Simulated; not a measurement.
Results of a calculation; reference values are marked as such.
Po24+, configuration [Kr] 4d10 4f14.

Level of theory: scalar-relativistic Kohn-Sham, PBEsol, spin-polarised, spherical densities, finite nucleus; Fermi nuclear charge, rms radius 5.5628 fm (a radial shooting solver on a logarithmic mesh with Libxc functionals).

Energy parts (eV):
part                       energy
total                  -597050.54
kinetic                 679707.55
electron-nucleus      -1456047.98
Hartree                 189469.61
exchange-correlation    -10179.71

Orbitals (lengths in bohr, moments of r in powers of bohr; r(max) is where P^2 peaks; r(90%) holds 90 % of the orbital's charge):
| orbital | occ. | eigenvalue (eV) | <r^4> | r(max) | r(90%) |
|---|---|---|---|---|---|
| 1s | 2 | -93817.83 | 3.138e-07 | 0.009484 | 0.0285 |
| 2s | 2 | -17446.11 | 0.00004476 | 0.05526 | 0.102 |
| 2p | 6 | -14983.28 | 0.00003770 | 0.04622 | 0.0974 |
| 3s | 2 | -4692.292 | 0.001593 | 0.1558 | 0.247 |
| 3p | 6 | -3990.318 | 0.001794 | 0.1563 | 0.255 |
| 3d | 10 | -3295.931 | 0.001373 | 0.1273 | 0.240 |
| 4s | 2 | -1543.168 | 0.03317 | 0.3485 | 0.526 |
| 4p | 6 | -1311.015 | 0.04379 | 0.3680 | 0.565 |
| 4d | 10 | -1048.962 | 0.05484 | 0.3718 | 0.600 |
| 4f | 14 | -760.9370 | 0.06493 | 0.3282 | 0.630 |

The highest occupied level is 4f at -760.94 eV. The electron density at the nucleus is 3.478e+06 e/bohr^3 (large components only). For comparison, the ionisation energy in NIST's Atomic Spectra Database is 740 eV (theoretical). In exact Kohn-Sham theory the highest level is minus the ionisation energy; the functional's error, spin-orbit coupling or QED terms that a run lacks, the filling of open shells and the uncertainty of a tabulated value can all part the two.

Beside tabulated values, note that scalar-relativistic runs lack spin-orbit coupling.

Timing: the run behind this needed 0.22 s on one thread (processor not recorded).
